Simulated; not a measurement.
Results of a calculation; reference values are marked as such.
The nickel ion Ni19+, configuration [He] 2p5 3s2 (not the ground configuration). Code: a radial shooting solver on a logarithmic mesh with Libxc functionals. Model: Dirac Kohn-Sham, PBE, spin-unpolarised, spherical densities, point nucleus; open shells are shared between the two j in proportion to 2j + 1.

Unscreened Slater integrals over Kohn-Sham orbitals (eV). Large and small components are both included.

F0(3s1/2,3s1/2): 42.859
F0(3s1/2,2p3/2): 56.077
G1(3s1/2,2p3/2): 5.7903
F0(3s1/2,2p1/2): 56.201
G1(3s1/2,2p1/2): 5.8123
F0(3s1/2,1s1/2): 64.072
G0(3s1/2,1s1/2): 3.2562
F0(2p3/2,2p3/2): 121.79
F2(2p3/2,2p3/2): 58.101
F0(2p3/2,2p1/2): 122.66
G2(2p3/2,2p1/2): 58.002
F0(2p3/2,1s1/2): 165.44
G1(2p3/2,1s1/2): 29.577
F0(2p1/2,2p1/2): 123.55
F0(2p1/2,1s1/2): 168.27
G1(2p1/2,1s1/2): 30.138
F0(1s1/2,1s1/2): 474.52

Cost: the calculation behind this took 0.04 s (wall time) on one thread (processor not recorded).
